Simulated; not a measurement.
Geometry (Å), basis def2-QZVPP:
```xyz
5

Sn    -0.03075     0.00813     0.01618
H     -0.52911     1.41107    -1.20943
H      0.32364    -1.15571    -1.27742
H      0.13403    -1.30657     1.41729
H      1.60899     0.64454     0.26064
```

Output of a run of the program:

```
Functional definition: PBE
integrals: 0.37 GiB planned
1206 factors; integrals over basis functions are off by at most 9.8e-4 eV
mean field: 0.88 GiB planned
mean field evaluation 1: about -5893.4782 eV, gradient 1.6e1 eV
mean field evaluation 2: about -5893.4765 eV, gradient 1.6e1 eV
mean field evaluation 4: about -5894.8141 eV, gradient 2.9e0 eV
mean field evaluation 8: about -5894.8587 eV, gradient 7.7e-2 eV
mean field evaluation 16: about -5894.8588 eV, gradient 1.2e-5 eV
mean field -5894.85876561 eV, -216.6320639573 hartree, gradient 1.8e-6 eV, S^2 0.755675; 0 other end points of the search recorded, 0 dependent functions left out
9 core orbitals not correlated
reference -5865.92836713 eV, -215.5688914230 hartree; 5, 4 occupied and 188, 189 virtual orbitals, 1206 factors
Total energy: -5875.28757428 eV, -215.9128359418 hartree
```

### Question
Write an input that produces this run.

### Answer
Several could match; the one computed here: 
Input:
```yaml
crystal:
  periodic: [false, false, false]
  atoms:
    - {symbol: Sn, position_ang: [-0.03075112, 0.00813358, 0.01617846]}
    - {symbol: H, position_ang: [-0.52910666, 1.41107011, -1.20943496]}
    - {symbol: H, position_ang: [0.32364120, -1.15571194, -1.27742072]}
    - {symbol: H, position_ang: [0.13402966, -1.30657346, 1.41728878]}
    - {symbol: H, position_ang: [1.60899190, 0.64453646, 0.26064385]}
basis:
  gaussian:
    orbitals: def2-QZVPP.json
hamiltonian:
  xc: pbe
total_charge: -1
magnetization: {spin_polarized: true, initial_magnetization: 1}
correlation: {method: rpa, electrons: outside_noble_gas}
```
A basis named .json is the Basis Set Exchange file of that set.
